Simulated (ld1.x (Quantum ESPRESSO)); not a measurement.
Scattering properties, TM potential for Th

thorium (Th), norm-conserving Troullier–Martins (Kleinman–Bylander form), made with ld1.x (Quantum ESPRESSO) 7.5 (PBEsol, scalar-relativistic). Core [Rn], reference 5f1 6d1 7s2 7p0. Waves: 7p (bound, empty): rc 3.90 bohr; 6d (bound): rc 3.85 bohr; 5f (bound): rc 0.45 bohr; 7s (bound): rc 3.75 bohr. Local part: the s channel. Core correction: none.

The phase is arctan(r·u′/u) with u = r·R(r), unwrapped; energies in Ry, scanned from -2 to 5 Ry. A pole is an energy at which the radial function vanishes at the test radius. The pseudo phase is shifted by a multiple of π to meet the all-electron one at the reference energy, and phase errors are pseudo minus all-electron; the curves can meet again beyond the range given. Levels narrower than the energy grid can be missing from the lists of poles.

```
channel  radius (bohr)  reference energy (Ry)  poles, all-electron      poles, pseudo  unbroken range about the reference energy with phases within 0.05 rad  phase error 1 Ry above the reference energy (rad)
      s           4.24                  -0.30           0.43, 4.02  -0.55, 1.65, 4.33                                       not even at the reference energy                                             -1.708
      p           4.24                  -0.09          -1.55, 1.30         0.02, 3.95                                       not even at the reference energy                                             +2.650
      d           4.24                  -0.18           0.10, 2.77        -0.84, 2.36                                       not even at the reference energy                                             -2.222
      f           4.24                  -0.09          -0.06, 1.89        -1.14, 1.70                                       not even at the reference energy                                             -0.830
```

A Bessel basis up to 400 Ry misses an occupied level by 0.30 Ry, so cutoffs and ghosts were not judged. The potential misses its own reference levels by up to 4.1 eV, so it is not fit for use. The 5f radius (0.45 bohr) lies inside the outermost node of the all-electron wave (0.46 bohr), which a nodeless pseudo-wave cannot match soundly.

Phases in the s channel:

```json
{"E (Ry)": "-2.00", "all-electron": "1.375", "pseudo": "1.275"}
{"E (Ry)": "-1.76", "all-electron": "1.356", "pseudo": "1.194"}
{"E (Ry)": "-1.52", "all-electron": "1.330", "pseudo": "1.002"}
{"E (Ry)": "-1.28", "all-electron": "1.292", "pseudo": "0.201"}
{"E (Ry)": "-1.04", "all-electron": "1.230", "pseudo": "-1.127"}
{"E (Ry)": "-0.80", "all-electron": "1.108", "pseudo": "-1.446"}
{"E (Ry)": "-0.56", "all-electron": "0.761", "pseudo": "-1.567"}
{"E (Ry)": "-0.32", "all-electron": "-0.506", "pseudo": "-1.643"}
{"E (Ry)": "-0.08", "all-electron": "-1.261", "pseudo": "-1.713"}
{"E (Ry)": "0.16", "all-electron": "-1.467", "pseudo": "-1.806"}
{"E (Ry)": "0.40", "all-electron": "-1.562", "pseudo": "-2.000"}
{"E (Ry)": "0.64", "all-electron": "-1.625", "pseudo": "-2.864"}
{"E (Ry)": "0.88", "all-electron": "-1.680", "pseudo": "-4.246"}
{"E (Ry)": "1.12", "all-electron": "-1.739", "pseudo": "-4.530"}
{"E (Ry)": "1.36", "all-electron": "-1.820", "pseudo": "-4.637"}
{"E (Ry)": "1.60", "all-electron": "-1.964", "pseudo": "-4.700"}
{"E (Ry)": "1.84", "all-electron": "-2.345", "pseudo": "-4.752"}
{"E (Ry)": "2.08", "all-electron": "-3.498", "pseudo": "-4.807"}
{"E (Ry)": "2.32", "all-electron": "-4.226", "pseudo": "-4.888"}
{"E (Ry)": "2.56", "all-electron": "-4.446", "pseudo": "-5.071"}
{"E (Ry)": "2.80", "all-electron": "-4.545", "pseudo": "-6.055"}
{"E (Ry)": "3.04", "all-electron": "-4.601", "pseudo": "-7.427"}
{"E (Ry)": "3.28", "all-electron": "-4.639", "pseudo": "-7.658"}
{"E (Ry)": "3.52", "all-electron": "-4.668", "pseudo": "-7.742"}
{"E (Ry)": "3.76", "all-electron": "-4.691", "pseudo": "-7.788"}
{"E (Ry)": "4.00", "all-electron": "-4.711", "pseudo": "-7.820"}
{"E (Ry)": "4.24", "all-electron": "-4.729", "pseudo": "-7.846"}
{"E (Ry)": "4.48", "all-electron": "-4.747", "pseudo": "-7.869"}
{"E (Ry)": "4.72", "all-electron": "-4.766", "pseudo": "-7.891"}
{"E (Ry)": "4.96", "all-electron": "-4.787", "pseudo": "-7.917"}
```

Time and hardware: the calculation behind this needed 13 s of wall time on one thread (processor not recorded).
